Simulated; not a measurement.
input.yaml

```yaml
crystal:
  periodic: [false, false, false]
  atoms:
    - { symbol: Zr, position_ang: [0.0, 0.0, 0.0] }
    - { symbol: "N", position_ang: [0.0, 0.0, 2.56] }
    - { symbol: H, position_ang: [-0.877, -0.2713, 3.09] }
    - { symbol: H, position_ang: [0.877, 0.2713, 3.09] }
    - { symbol: Cl, position_ang: [2.3764, 0.0, -0.8392] }
    - { symbol: Cl, position_ang: [-1.1869, 2.0563, -0.8392] }
    - { symbol: Cl, position_ang: [-1.1869, -2.0563, -0.8392] }
    - { symbol: Br, position_ang: [1.5658, -2.3777, 0.946] }
    - { symbol: H, position_ang: [0.7644, -1.1607, 2.2892] }
basis:
  gaussian: { orbitals: def2-SVP }
hamiltonian:
  xc: pbe
relax:
  f_tol: 0.15
  max_steps: 25
  restrain:
    - { distance: [0, 7], at: 3.9, k: 30.0 }
    - { distance: [8, 1], at: 2.26, k: 30.0 }
    - { distance: [0, 1], at: 2.21, k: 30.0 }
    - { distance: [8, 7], at: 1.55, k: 30.0 }
```

Launched with:

```bash
$ dft run input.yaml --threads 4 --pin off --max-ram 5120MiB --backend cpu --events-out ev --progress --plain --runs-dir out
```

Hardware: 4 threads of Intel(R) Xeon(R) 6975P-C (Granite Rapids), on a shared host.

Q: Roughly how long does this run take, and how much memory?

A: 15 s, with a peak of 0.27 GiB, for 8 ionic steps.
